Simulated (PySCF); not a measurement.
Screening by computed properties: pick the candidate that meets the target.

Each SMILES stands for a single optimised conformer of the isolated species, non-relativistic unless stated; the electronic structure was computed with PySCF and density fitting.

Dipoles, sizes and rotational constants follow the conformer. The torsions of the flexible species, by atom-mapped SMILES:
- `[CH3:1][C:2](=[O:3])[O:4][CH:5][CH:6]([CH3:7])[CH3:8]`: C1–C2–O4–C5 180°, C2–O4–C5–C6 180°, O4–C5–C6–C7 -119°
- `[CH3:1][CH:2]([CH3:3])[O:4][C@@H:5]([CH3:6])[C:7]=[O:8]`: C1–C2–O4–C5 156°, C2–O4–C5–C6 165°, O4–C5–C7–O8 14°
- `[H]/[N:8]=[C:7]\[CH2:6][O:5]/[CH:4]=[CH:3]/[C:2]#[N:1]`: C3–C4–O5–C6 0°, C4–O5–C6–C7 180°, O5–C6–C7–N8 0°
- `[CH2:1][CH2:2][CH2:3][CH2:4][C:5](=[O:6])[O:7][CH3:8]`: C1–C2–C3–C4 57°, C2–C3–C4–C5 -62°, C3–C4–C5–O6 -62°, C4–C5–O7–C8 176°
- `[CH3:1][N:2][SiH2:3][Si@:4]([CH3:5])([NH2:6])[F:7]`: C1–N2–Si3–Si4 -100°, N2–Si3–Si4–C5 82°, H–N6–Si4–Si3 59°, H–N6–Si4–Si3 -76°

Problem. Wanted: smallest rotational constant above 1.2 GHz (GFN2-xTB) and isotropic g value below 2.00277 (unrestricted B3LYP/pcH-1, mean-field spin–orbit), at GFN2-xTB geometries. Which candidate meets both?
A. `CC(=O)O[CH]C(C)C` [radical]
B. `[CH2]CCCC(=O)OC` [radical]
C. `CC(C)O[C@@H](C)[C]=O` [radical]
D. `C[N][SiH2][Si@](C)(N)F` [radical]
E. `C(/[C]=N\[H])O/C=C/C#N` [radical]
F. `CC1=C(F)C[C]=C1` [radical]

Solution. F. Computed values:
```
                         species  smallest rotational constant  isotropic g value
C(/[C]=N\[H])O/C=C/C#N [radical]                     0.700 GHz            2.00161
      CC(=O)O[CH]C(C)C [radical]                     0.903 GHz            2.00272
C[N][SiH2][Si@](C)(N)F [radical]                     0.964 GHz            2.00541
  CC(C)O[C@@H](C)[C]=O [radical]                     1.162 GHz            2.00078
       [CH2]CCCC(=O)OC [radical]                     1.338 GHz            2.00282
       CC1=C(F)C[C]=C1 [radical]                     1.753 GHz            2.00206
```

Time and hardware: 6 timed runs behind this (inputs of 13 to 19 atoms) needed 40 s to 2.1 min of wall time each (median 90 s), on one thread of Arm Neoverse V1 or Arm Neoverse V2. The hosts were shared, so the times are rough.
